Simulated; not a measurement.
Program: an electronic-structure code. Geometries: PBE0-D4/def2-TZVP. ΔE: electronic, gas phase. CBS: MP2 limit from def2 TZ/QZ plus the TZ coupled-cluster correction, frozen cores. Elements past krypton have def2 core potentials. For Sn outer-core shells are correlated without core-valence functions, which leaves a few kJ/mol of doubt a bond. Each species was taken in one conformer, which may not be the lowest.

`O[BH][SnH2][OH]` + `CO[SiH2]SC` → `C[O][SnH2][OH]` + `CS[SiH2]BO`  (redistribution)

`O[BH][SnH2][OH]`:

Z-matrix (Å, degrees):
```
Sn
B 1 2.265
O 1 1.981 2 107.4
H 1 1.713 2 115.0 3 116.8
H 1 1.712 2 115.2 3 -116.7
O 2 1.347 1 115.3 3 -0.9
H 2 1.203 1 124.4 3 179.1
H 3 0.960 1 110.9 2 1.2
H 6 0.963 2 114.3 1 179.9
```

`CO[SiH2]SC`:

Z-matrix (Å, degrees):
```
C
O 1 1.411
H 1 1.091 2 108.1
H 1 1.095 2 111.3 3 119.6
H 1 1.096 2 111.3 3 -119.2
Si 2 1.640 1 123.0 3 -177.4
S 6 2.121 2 113.3 1 60.5
H 6 1.487 2 111.6 1 -56.7
H 6 1.481 2 104.2 1 -178.7
C 7 1.818 6 99.4 2 64.5
H 10 1.089 7 111.1 6 -61.5
H 10 1.089 7 106.9 6 179.6
H 10 1.090 7 110.8 6 60.9
```

`C[O][SnH2][OH]`:

Cartesian coordinates in Å:
```
C -0.010 -1.641 0.531
O 0.619 -0.480 0.054
Sn -0.401 1.157 -0.308
O 1.015 2.350 -0.927
H 0.751 -2.416 0.660
H -0.764 -2.030 -0.168
H -0.496 -1.488 1.505
H -1.514 0.883 -1.573
H -1.068 1.759 1.142
H 1.868 1.905 -0.916
```

`CS[SiH2]BO`:

```xyz
12

C     0.038   -0.828    1.812
S     1.259   -1.386    0.590
Si    1.052    0.178   -0.852
B    -0.871    0.256   -1.506
O    -1.695    1.291   -1.233
H     0.062   -1.546    2.631
H    -0.969   -0.810    1.394
H     0.295    0.156    2.204
H     2.019   -0.160   -1.931
H     1.454    1.488   -0.243
H    -1.365   -0.647   -2.123
H    -1.279    2.007   -0.743
```

| species | CCSD(T)/def2-TZVPP energy (Eh) |
| --- | --- |
| `O[BH][SnH2][OH]` | -391.74956 |
| `CO[SiH2]SC` | -842.85441 |
| `C[O][SnH2][OH]` | -405.56535 |
| `CS[SiH2]BO` | -829.00213 |

**Question.** Work out ΔE.

**Answer.** ΔE = (-405.56535) + (-829.00213) − (-391.74956) − (-842.85441) = 0.03649 Eh = +95.8 kJ/mol. CCSD(T)/CBS gives +92.8 kJ/mol.

Largest T1 diagnostic among the species: 0.015.

From PBE to PBE0 (25 % exact exchange), in def2-TZVPP and without D4, ΔE moves by +6.6 kJ/mol.

Wall times of runs on species here (9 to 13 atoms): PBE0-D4/def2-TZVPP single point (4 runs), 1.8 to 12 s each on 2 to 4 threads, plus one NVIDIA H100 GPU for one of the runs; PBE0-D4/def2-TZVP relaxation (4 runs), 19 to 86 s each on 2 to 4 threads, plus one NVIDIA H100 GPU for 2 of the runs; CCSD(T)/def2-TZVPP single point (4 runs), 6 s to 4 min each on 2 to 4 threads, plus one NVIDIA H100 GPU for 2 of the runs; PBE0-D4/def2-TZVP vibrational analysis (2 runs), 93 s to 2.5 min each on 2 to 4 threads, plus one NVIDIA H100 GPU for one of the runs. They ran on various AMD EPYC, Arm Neoverse and Intel Xeon processors. The hosts and some GPUs were shared, and the program was a development build.
